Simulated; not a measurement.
Results of a calculation; reference values are marked as such.
Ho2+, configuration [Xe] 4f11 (the NIST ground configuration).

Level of theory: Dirac Kohn-Sham, LDA (Slater exchange, Perdew-Wang correlation), spin-unpolarised, spherical densities, finite nucleus; open shells are shared between the two j in proportion to 2j + 1; Fermi nuclear charge, rms radius 5.2022 fm (a radial shooting solver on a logarithmic mesh with Libxc functionals).

Energy parts (hartree):
part                       energy
total                 -12618.4906
kinetic                13877.6727
electron-nucleus      -31139.0709
Hartree                 4906.2108
exchange-correlation    -263.3032

Orbitals (lengths in bohr, moments of r in powers of bohr; <r^-3> diverges for s and p1/2):
orbital     occ.  eigenvalue (hartree)  <r^-3>   <1/r>       <r^4>      <r^2>
1s1/2          2             -2035.454       -   75.97   9.281e-07  0.0005891
2s1/2          2             -340.7670       -   18.24   0.0001444   0.009122
2p1/2          2             -324.5242       -   18.22  0.00008853   0.006586
2p3/2          4             -293.0693   11580   15.88   0.0001196   0.007808
3s1/2          2             -76.48904       -   6.666    0.005520    0.06042
3p1/2          2             -69.35588       -   6.587    0.004962    0.05596
3p3/2          4             -62.78839    2506   5.989    0.006211    0.06287
3d3/2          4             -50.49630   425.6   5.875    0.004393    0.04965
3d5/2          6             -49.05987   373.7   5.728    0.004708    0.05156
4s1/2          2             -15.50402       -   2.792      0.1353     0.3046
4p1/2          2             -12.67106       -   2.685      0.1523     0.3185
4p3/2          4             -11.19131   564.6   2.477      0.1915     0.3572
4d3/2          4              -6.51497   81.84   2.256      0.2692     0.4053
4d5/2          6              -6.24655   70.61   2.204      0.2902     0.4207
4f5/2    4.71429              -0.66602   10.08   1.619       2.829     0.9386
4f7/2    6.28571              -0.62988   9.616   1.592       3.204     0.9873
5s1/2          2              -2.38178       -   1.047       5.037      1.834
5p1/2          2              -1.61481       -  0.9181       8.643      2.350
5p3/2          4              -1.42697   70.18  0.8448       11.52      2.711
5d3/2          0              -0.51122   4.084  0.5358       79.72      6.703
5d5/2          0              -0.49824   3.453  0.5224       86.87      7.008
6s1/2          0              -0.54012       -  0.3854       217.3      12.19

The highest occupied level is 4f7/2 at -17.140 eV. For comparison, the ionisation energy in NIST's Atomic Spectra Database is 22.79 eV (semi-empirical). In exact Kohn-Sham theory the highest level is minus the ionisation energy, but local and semilocal functionals leave it too shallow, through self-interaction and a potential that decays too fast; potentials with the right tail come closer. The density falls to 0.001 e/bohr^3 at r = 3.37 bohr. Summed over all electrons, <r^2> = 37.72 bohr^2, which gives a Langevin (diamagnetic) susceptibility term of -29.9 x 10^-6 cm^3/mol. The electron density at the nucleus is 8.02e+05 e/bohr^3.

Beside tabulated values, note that spin-unpolarised runs miss the spin-polarisation part of the exchange energy of open shells.

The run behind this took 0.14 s of wall time on one thread (processor not recorded).
